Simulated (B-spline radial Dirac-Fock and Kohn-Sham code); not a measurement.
## Relativistic shifts of the levels of Pu⁶⁵⁺

System: the Pu⁶⁵⁺ ion in the configuration 1s2 2s2 2p6 3s2 3p6 3d10 4s1.

Both columns are ΔSCF binding energies of the configuration average from a radial B-spline solver: non-relativistic Hartree-Fock with a point nucleus, and Dirac-Fock with a finite nucleus and the Coulomb interaction alone, averaged over the two j levels with weights 2j+1.

| shell | Hartree-Fock (eV) | Dirac-Fock (eV) | shift (eV) | shift (%) |
| --- | --- | --- | --- | --- |
| 1s | 109802.0 | 126856.9 | +17054.88 | +15.53 |
| 2s | 22586.4 | 27398.8 | +4812.41 | +21.31 |
| 2p | 21991.9 | 23720.2 | +1728.27 | +7.86 |
| 3p | 8257.9 | 8829.1 | +571.17 | +6.92 |
| 3d | 7760.3 | 7810.3 | +49.94 | +0.64 |
| 4s | 4392.2 | 4903.7 | +511.49 | +11.65 |

Relativity binds 1s, 2s, 2p, 3p, 3d, 4s more strongly, among those listed most of all 2s in relative terms.

Values without a named source are computed, but for edge energies of neutral atoms, which are taken from tables.
